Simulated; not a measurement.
C₄H₃CoN₂O₃⁺, that is Co(NO)(CO)2(CNMe) with one electron fewer. The state is a doublet with charge 1. Geometry r2SCAN-D4/def2-SVP, that of the neutral singlet; atoms count from 1.

```xyz
13

Co   -0.072    1.205    0.915
N    -0.310    0.924    2.514
O    -0.479    0.760    3.649
C     1.446    2.036    0.489
O     2.428    2.582    0.240
C    -1.325    2.180    0.108
O    -2.144    2.822   -0.385
C    -0.004   -0.308   -0.119
N     0.039   -1.297   -0.758
C     0.094   -2.484   -1.510
H     0.972   -3.082   -1.218
H     0.168   -2.251   -2.583
H    -0.813   -3.086   -1.343
```

The charge 1 doublet is spin-contaminated (final ⟨S²⟩ up to 1.03, 0.75 for a pure state).

**Question.** Estimate the Mulliken populations from the PBE0/def2-TZVP orbitals of the program.

**Answer.** 
```tsv
atom	charge (e)	spin (α − β)	d electrons
Co1	0.49	1.35	7.48
N2	0.13	-0.28	–
O3	0.00	-0.15	–
C4	0.03	0.03	–
O5	0.02	-0.01	–
C6	0.03	0.03	–
O7	0.02	-0.01	–
C8	-0.17	-0.02	–
N9	0.12	0.06	–
C10	-0.28	0.00	–
H11	0.20	0.01	–
H12	0.20	0.00	–
H13	0.20	0.00	–
```
Mulliken values depend strongly on the basis.

**Question.** Where does the spin sit?

**Answer.** Summed by element: Co 1.35, N -0.22, O -0.17, C 0.03, H 0.01, of 1 unpaired in all. Largest on single atoms: Co1 1.35, N2 -0.28, O3 -0.15.

**Question.** And the Mayer bond orders between heavy atoms (over 0.3)?

**Answer.** Co1–N2 1.21 (1.64 Å); Co1–C4 0.81 (1.78 Å); Co1–C6 0.81 (1.78 Å); Co1–C8 0.68 (1.83 Å); N2–O3 1.97 (1.16 Å); C4–O5 2.41 (1.15 Å); C6–O7 2.41 (1.15 Å); C8–N9 2.47 (1.18 Å); N9–C10 0.91 (1.41 Å).
